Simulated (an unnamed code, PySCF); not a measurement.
Energy difference 3 R1 + R2 + 2 R3 → 5 P1 + P2, each structure at its B3LYP-D3(BJ)/def2-SVP stationary point, reached from a drawn start (curvature not checked).
R1, CH4 (SMILES C) (charge 0, multiplicity 1):
```xyz
5

C      0.000     0.000     0.000
H      0.635     0.635     0.635
H     -0.635    -0.635     0.635
H      0.635    -0.635    -0.635
H     -0.635     0.635    -0.635
```
P1: H2 (SMILES [H][H]), charge 0, multiplicity 1.
R2: NH3 (SMILES N), charge 0, multiplicity 1.
R3, SiH4 (SMILES [SiH4]) (charge 0, multiplicity 1):
| atom | x (Å) | y (Å) | z (Å) |
|---|---|---|---|
| Si | 0.0000 | 0.0000 | 0.0000 |
| H | 0.8605 | 0.8605 | 0.8605 |
| H | -0.8605 | -0.8605 | 0.8605 |
| H | -0.8605 | 0.8605 | -0.8605 |
| H | 0.8605 | -0.8605 | -0.8605 |
P2, C3H13NSi2 (SMILES C[Si](C)(C)N[SiH3]) (charge 0, multiplicity 1, Z-matrix in Å and degrees):
```
Si
N 1 1.7576
H 2 1.0175 1 115.95
Si 2 1.7397 3 114.39 1 179.36
H 4 1.4926 2 107.65 3 1.36
H 4 1.4952 5 108.58 2 -122.21
H 4 1.4957 5 108.50 6 -115.35
C 1 1.8822 2 106.89 3 -179.82
H 8 1.1021 1 111.55 2 60.54
H 8 1.1022 9 107.64 1 -121.12
H 8 1.1022 9 108.03 10 -115.93
C 1 1.8846 2 109.98 3 -59.86
H 12 1.1020 1 110.87 2 -60.16
H 12 1.1028 13 108.15 1 122.35
H 12 1.1030 13 107.71 14 115.92
C 1 1.8848 2 110.08 3 60.27
H 16 1.1020 1 110.87 2 60.19
H 16 1.1029 17 108.13 1 -122.32
H 16 1.1030 17 107.71 18 -115.92
```

P less R. No zero-point or thermal terms. One arrangement of each flexible species, with no search for the lowest.

Cores are frozen in the correlated methods. CBS: X⁻³ extrapolation of the correlation energy, Hartree–Fock from the larger set.

Codes used: unnamed code (Gaussian orbitals); PySCF for the D3/D4 terms. No computed number here is a measurement.

Question: Estimate the reaction energy that MP2/CBS(cc-pV(T+d)Z, cc-pV(Q+d)Z) + ΔCCSD(T)/cc-pV(D+d)Z returns for this input.

Answer: 0.13 eV

Question: Give the reaction energy at the level BLYP-D3(BJ)/def2-TZVPP.

Answer: 0.16 eV

Question: Give the reaction energy at the level HF/cc-pV(Q+d)Z.

Answer: 1.13 eV

The unnamed code is a program for electronic structure.
